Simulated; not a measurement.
Task: All-electron atom: Rn+ in [Xe] 4f13 5d10 6s2 6p6 (not the ground configuration). Calculated with a radial shooting solver on a logarithmic mesh with Libxc functionals: Dirac Kohn-Sham, PBE, spin-unpolarised, spherical densities, finite nucleus; open shells are shared between the two j in proportion to 2j + 1; Fermi nuclear charge, rms radius 5.6915 fm. Some entries of the table are withheld. Estimate them.

orbital,occ.,eigenvalue (eV),r(max) (bohr)
1s1/2,2,-98388.26,0.009127
2s1/2,2,-17929.14,0.05366
2p1/2,2,-17260.64,0.03890
2p3/2,4,-14510.60,0.04708
3s1/2,2,-4425.258,0.1511
3p1/2,2,-4119.844,0.1404
3p3/2,4,-3497.838,0.1568
3d3/2,4,-2998.532,0.1213
3d5/2,6,-2868.341,0.1257
4s1/2,2,-1079.021,0.3377
4p1/2,2,-943.9763,0.3343
4p3/2,4,-786.3687,0.3667
4d3/2,4,-566.9952,0.3560
4d5/2,6,-537.4847,0.3655
4f5/2,5.57143,-251.6296,(1)
4f7/2,7.42857,-244.4055,(2)
5s1/2,2,-221.4083,(3)
5p1/2,2,(4),0.7415
5p3/2,4,(5),0.8130
5d3/2,4,-65.3730,0.9015
5d5/2,6,-60.5782,0.9268
6s1/2,2,(6),1.601
6p1/2,2,-20.5647,(7)
6p3/2,4,-16.1397,(8)

Result: 
(1) 4f5/2 r(max) (bohr): 0.3166
(2) 4f7/2 r(max) (bohr): 0.3209
(3) 5s1/2 r(max) (bohr): 0.7151
(4) 5p1/2 eigenvalue (eV): -171.6971
(5) 5p3/2 eigenvalue (eV): -137.6156
(6) 6s1/2 eigenvalue (eV): -33.0045
(7) 6p1/2 r(max) (bohr): 1.797
(8) 6p3/2 r(max) (bohr): 2.017

Run time: the run behind this took 0.19 s (wall time) on one thread (processor not recorded).
